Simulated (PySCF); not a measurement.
Mean harmonic wavenumber (cm⁻¹) of eight silicon and germanium compounds: PBE-D3(BJ) beside B3LYP-D3(BJ), computed with PySCF for isolated molecules in the bases named; differences from unrounded values. The eight are the first of their class met in an unordered collection, after screening for sound electronic states; none was chosen by its value. Each level has its own optimised geometry.

```json
[
 {"molecule": "C3H9NSi2, SMILES C#C[Si@@H](C)N[SiH3]", "basis": "def2-SVP", "B3LYP-D3(BJ)": "1197", "PBE-D3(BJ)": "1163", "difference": "-35"},
 {"molecule": "C2H9FOSi2, SMILES C([SiH3])[Si@H](CO)F", "basis": "def2-SVP", "B3LYP-D3(BJ)": "1193", "PBE-D3(BJ)": "1158", "difference": "-34"},
 {"molecule": "C₂H₁₀OSi₃, SMILES O=CC[SiH2][SiH2][SiH3]", "basis": "def2-SVP", "B3LYP-D3(BJ)": "1101", "PBE-D3(BJ)": "1066", "difference": "-35"},
 {"molecule": "C₂H₇FGe, SMILES C[CH2][GeH2][F]", "basis": "def2-SVP", "B3LYP-D3(BJ)": "1349", "PBE-D3(BJ)": "1314", "difference": "-35"},
 {"molecule": "C₂H₉ClOSi₂, SMILES C[Si@@H](Cl)[C@@H](O)[SiH3]", "basis": "def2-SVP", "B3LYP-D3(BJ)": "1168", "PBE-D3(BJ)": "1133", "difference": "-35"},
 {"molecule": "C₄H₁₁NSi, SMILES C/C(=C/[SiH3])CN", "basis": "def2-SVP", "B3LYP-D3(BJ)": "1379", "PBE-D3(BJ)": "1341", "difference": "-38"},
 {"molecule": "C2H5ClO2Si, SMILES ClC([SiH](O)O)=C", "basis": "def2-SVP", "B3LYP-D3(BJ)": "1147", "PBE-D3(BJ)": "1115", "difference": "-32"},
 {"molecule": "Si(Cl)(OH)2(OMe) (CH5ClO3Si), SMILES CO[Si](O)(O)Cl", "basis": "def2-SVP", "B3LYP-D3(BJ)": "1185", "PBE-D3(BJ)": "1153", "difference": "-32"}
]
```

PBE-D3(BJ) lies below B3LYP-D3(BJ) in 8 and above it in 0 of the eight; the mean signed difference is -34 and the largest -38 cm⁻¹.
